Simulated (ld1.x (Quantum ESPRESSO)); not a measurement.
## Scattering properties, TM potential for neodymium

```
Element                 : Nd
Generator               : ld1.x (Quantum ESPRESSO) 7.5
Type                    : norm-conserving Troullier–Martins (Kleinman–Bylander form)
Functional              : LDA (PZ)
Relativity              : non-relativistic
Frozen core             : [Xe]
Valence charge          : 6
Reference configuration : 4f4 5d0 6s0 6p0 (charge +2)
Partial waves           : 6s (bound, empty): rc 3.10 bohr; 6p (bound, empty): rc 4.52 bohr; 4f (bound): rc 1.74 bohr; 5d (bound, empty): rc 0.70 bohr
Local potential         : the d channel
Core correction         : none
```

The phase is arctan(r·u′/u) with u = r·R(r), unwrapped; energies in Ry, scanned from -3 to 5 Ry. A pole is an energy at which the radial function vanishes at the test radius. The pseudo phase is shifted by a multiple of π to meet the all-electron one at the reference energy, and phase errors are pseudo minus all-electron; the curves can meet again beyond the range given. Levels narrower than the energy grid can be missing from the lists of poles.

For each channel, where are the poles, and over which energies does the pseudopotential scatter like the atom?

| channel | radius (bohr) | reference energy (Ry) | poles, all-electron | poles, pseudo | unbroken range about the reference energy with phases within 0.05 rad | phase error 1 Ry above the reference energy (rad) |
| --- | --- | --- | --- | --- | --- | --- |
| s | 4.89 | -0.93 | -0.63, 1.85 | -0.65, 0.14, 2.55 | below -0.4 | -2.750 |
| p | 4.89 | -0.68 | -2.53, -0.19, 2.40 | -0.21, 1.60, 4.63 | -2.5 to 0.2 | -0.072 |
| d | 4.89 | -1.03 | -0.98, 0.76, 3.53 | -0.98, 0.76, 3.53 | the whole range | -0.000 |
| f | 4.89 | -1.29 | -1.29, 0.36, 2.35 | -1.29, 0.37, 2.44 | below 1.0 | +0.009 |

Note: ghost states, extra bound levels that the all-electron valence spectrum of the same l lacks: s at -541.3 eV, p at -348.0 eV, s at -133.8 eV, d at -132.4 eV, p at -43.0 eV. A true bound ghost makes a file unfit for plane-wave use. The 5d radius (0.70 bohr) lies inside the outermost node of the all-electron wave (0.88 bohr), which a nodeless pseudo-wave cannot match soundly.

Phases in the f channel:

```
E (Ry)  all-electron   pseudo
 -3.00         1.444    1.444
 -2.52         1.431    1.431
 -2.04         1.412    1.412
 -1.56         1.381    1.381
 -1.08        -1.812   -1.811
 -0.60        -1.974   -1.973
 -0.12        -3.898   -3.879
  0.36        -4.715   -4.709
  0.84        -4.949   -4.931
  1.32        -6.999   -6.744
  1.80        -7.731   -7.710
  2.28        -7.843   -7.830
  2.76        -7.917   -7.900
  3.24        -8.043   -7.992
  3.72        -9.564   -8.424
  4.20       -10.828  -10.714
  4.68       -10.936  -10.902
```

The calculation behind this took 3.6 s of wall time on one thread (processor not recorded).
